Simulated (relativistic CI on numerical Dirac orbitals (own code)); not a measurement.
Line list: Electric-dipole lines, Cf34+

Method of calculation: Dirac-Coulomb-Breit CI, separate exchange-only KLI orbitals for each configuration, a model potential for QED, unscaled Slater integrals (own radial code, finite nucleus).

Configurations in the expansion (outside the closed core [Kr] 4d10): 4f14 5s2 5p2, 4f14 5s 5p3, 4f14 5s2 5p 5d, 4f14 5p4, 4f14 5s2 5d2, 4f14 5s 5p2 5d, 4f14 5s2 5p 5f, 4f14 5s2 5p 5g, 4f14 5p2 5d2, 4f14 5s 5p2 5f, 4f14 5s2 5f2, 4f12 5s2 5p4, 4f13 5s2 5p3, 4f14 5p3 5d, 4f14 5s 5p 5d2, 4f13 5s 5p4, 4f14 5s 5p2 5g, 4f14 5s2 5d 5f, 4f14 5s2 5p 6s, 4f14 5s2 5d 6s, 4f14 5s2 5g2, 4f14 5p2 5f2, 4f14 5s2 5p 6p, 4f14 5p3 5f, 4f14 5s2 5d 5g, 4f14 5s 5p 5d 5f, 4f13 5s 5p3 5d, 4f14 5p3 6s, 4f13 5s2 5p 5d2, 4f13 5s2 5p2 5d, 4f14 5s 5p 5d 6s, 4f14 5s 5p2 6s, 4f14 5s2 5f 6s, 4f14 5s2 5p 6d, 4f14 5p2 5g2, 4f14 5s2 6s2. Levels of other configurations are missing.

```tsv
λ vac (Å)	Lower	Upper	A (s⁻¹)	E lower (10³ cm⁻¹)	E upper (10³ cm⁻¹)
50.406	4f13 5s2 5p3 3G_5 [31]	4f13 5s2 5p2 5d 3G°_5 [329]	2.83e+12	3092.0	5075.9
50.564	4f14 5s2 5p 5d 3F°_2 [8]	4f14 5s2 5d2 3F_2 [78]	1.71e+12	1839.2	3816.9
50.741	4f13 5s2 5p3 3G_5 [31]	4f13 5s2 5p2 5d 3F°_4 [322]	2.52e+12	3092.0	5062.8
50.839	4f13 5s2 5p3 3G_5 [31]	4f13 5s2 5p2 5d 3H°_6 [320]	2.47e+12	3092.0	5059.0
50.899	4f13 5s2 5p3 3G_4 [38]	4f13 5s2 5p2 5d 3I°_5 [400]	2.42e+12	3236.1	5200.8
51.215	4f14 5s 5p3 3D°_1 [5]	4f14 5s 5p2 5d 3F_2 [63]	1.52e+12	1566.6	3519.1
51.532	4f14 5s2 5p2 3P_0 [1]	4f14 5s2 5p 5d 3D°_1 [9]	2.70e+12	0.0	1940.5
51.593	4f14 5s2 5p2 3P_1 [2]	4f14 5s2 5p 5d 3P°_1 [24]	1.71e+12	839.3	2777.5
51.893	4f14 5s2 5p2 3P_1 [2]	4f14 5s2 5p 5d 3D°_2 [22]	1.01e+12	839.3	2766.3
51.925	4f14 5s 5p2 5d 3D_3 [20]	4f14 5s 5p 5d2 3F°_4 [206]	1.52e+12	2681.8	4607.7
51.962	4f14 5s 5p3 3P°_2 [4]	4f14 5s 5p2 5d 3D_2 [54]	1.98e+12	1480.0	3404.5
52.158	4f14 5s 5p3 3P°_2 [4]	4f14 5s 5p2 5d 3D_3 [52]	1.69e+12	1480.0	3397.2
52.187	4f14 5s 5p2 5d 3D_3 [20]	4f14 5s 5p 5d2 5D°_3 [203]	2.14e+12	2681.8	4598.0
52.203	4f14 5s2 5p2 1D_2 [3]	4f14 5s2 5p 5d 3F°_3 [25]	1.83e+12	863.5	2779.1
52.212	4f14 5s2 5p 5d 3F°_3 [11]	4f14 5s2 5d2 1G_4 [89]	1.84e+12	2050.6	3965.8
52.219	4f14 5s 5p2 5d 3F_2 [21]	4f14 5s 5p 5d2 3G°_3 [212]	1.92e+12	2722.7	4637.7
52.400	4f14 5s 5p3 3D°_1 [5]	4f14 5s 5p2 5d 3D_1 [58]	1.91e+12	1566.6	3475.0
52.554	4f14 5s2 5p2 1D_2 [3]	4f14 5s2 5p 5d 3D°_2 [22]	1.30e+12	863.5	2766.3
53.296	4f14 5s2 5p 5d 3D°_1 [9]	4f14 5s2 5d2 3F_2 [78]	2.44e+12	1940.5	3816.9
62.542	4f14 5s2 5p 5d 3F°_2 [8]	4f14 5s 5p2 5d 3G_3 [57]	1.73e+12	1839.2	3438.1
63.349	4f14 5s2 5p 5d 3D°_1 [9]	4f14 5s 5p2 5d 3F_2 [63]	1.46e+12	1940.5	3519.1
63.561	4f14 5s2 5p2 1D_2 [3]	4f14 5s 5p3 1D°_2 [16]	1.16e+12	863.5	2436.8
64.719	4f14 5s2 5p 5d 3P°_2 [10]	4f14 5s 5p2 5d 3D_3 [68]	9.67e+11	2046.7	3591.8
65.207	4f14 5s2 5p2 3P_2 [6]	4f14 5s 5p3 3P°_2 [41]	1.09e+12	1721.9	3255.5
79.813	4f14 5s2 5p2 3P_2 [6]	4f14 5s2 5p 5d 3D°_3 [28]	1.02e+12	1721.9	2974.9
79.986	4f14 5s 5p3 3D°_3 [13]	4f14 5s 5p2 5d 3F_4 [70]	5.92e+11	2350.5	3600.8
82.340	4f14 5s 5p3 1D°_2 [16]	4f14 5s 5p2 5d 1F_3 [74]	6.81e+11	2436.8	3651.3
82.823	4f14 5s2 5p2 3P_1 [2]	4f14 5s2 5p 5d 3P°_2 [10]	4.01e+11	839.3	2046.7
83.207	4f14 5s 5p3 3P°_2 [4]	4f14 5s 5p2 5d 3D_3 [20]	3.61e+11	1480.0	2681.8
84.242	4f14 5s2 5p2 1D_2 [3]	4f14 5s2 5p 5d 3F°_3 [11]	3.44e+11	863.5	2050.6
```

Terms are leading LS components. Brackets give the number of a level in order of energy, since labels repeat. The list gives strong lines, with weight on those to low levels, without lines whose two gauges differ by over a factor of 2.5, among the lowest 400 of 3072 levels, so that lines to higher ones, which can be the strongest, are missing. Levels whose partners in the same complex of configurations lie outside the list can be far off, and so can their lines. Rates are taken at the computed energies, electric ones in the length gauge.

At this charge energies of transitions that change n are usually good to better than 1 %, and those within a shell (Δn = 0) to a few per cent.

Problem. From the table, what is the radiative lifetime of 4f14 5s2 5d2 3F_2?

Solution. The listed rates from this level add up to about 4.15e+12 s⁻¹, 99 % of its decay; with all channels τ = 2.38e-13 s.

LS names give the leading component of a level, which can be under half, so a name can repeat, a term be missing and a line seem to break the LS rules.

The calculation behind this took 8.8 s of wall time on one thread (processor not recorded).
